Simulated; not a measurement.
One change: `BC(C)=C=C` becomes `C=C=C(C)OC`.

PBE0-D4/def2-TZVP geometries, multiplicity 1. Each molecule was computed in one conformer, which needn't be the lowest.

```tsv
property	`BC(C)=C=C`
HOMO energy (PBE/def2-TZVPP) / eV	-6.52
size of the dipole moment (ωB97M-V/def2-TZVPP) / D	1.23
HOMO–LUMO gap (PBE/def2-TZVPP) / eV	3.79
HOMO energy (B3LYP/def2-TZVPP) / eV	-7.46
size of the dipole moment (PBE/def2-TZVPP) / D	1.38
LUMO energy (PBE0/def2-TZVPP) / eV	-1.78
```

(1) Give the same properties after the change, and the shifts. (An estimate is asked.)

## Answers

(1) Computed: 
```tsv
property	`C=C=C(C)OC`	shift
HOMO energy (PBE/def2-TZVPP) / eV	-5.29	1.23
size of the dipole moment (ωB97M-V/def2-TZVPP) / D	1.54	0.31
HOMO–LUMO gap (PBE/def2-TZVPP) / eV	4.44	0.65
HOMO energy (B3LYP/def2-TZVPP) / eV	-6.30	1.16
size of the dipole moment (PBE/def2-TZVPP) / D	1.49	0.11
LUMO energy (PBE0/def2-TZVPP) / eV	0.20	1.98
```

With PBE0 the HOMO rises by 1.20 eV and the LUMO rises by 1.98 eV, so the gap widens by about 0.78 eV. PBE moves the HOMO by 1.23 eV and ωB97M-V by 1.23 eV. Dipoles are sizes alone; their direction can turn.

B3LYP here is the variant with VWN-RPA as its local correlation; programs differ in this.

Positive LUMOs are unbound, so they and the gaps depend on the basis.

Wall-clock times of runs on species here (12 to 14 atoms): PBE0-D4/def2-TZVPP single point (2 runs), 2.2 to 3.8 s each; wB97M-V/def2-TZVPP single point (2 runs), 8.5 to 10 s each; PBE0-D4/def2-TZVP relaxation (2 runs), 19 to 54 s each. They ran on 4 threads of Arm Neoverse V1 or Intel Xeon Platinum 8488C. The hosts were shared, and the program was a development build.
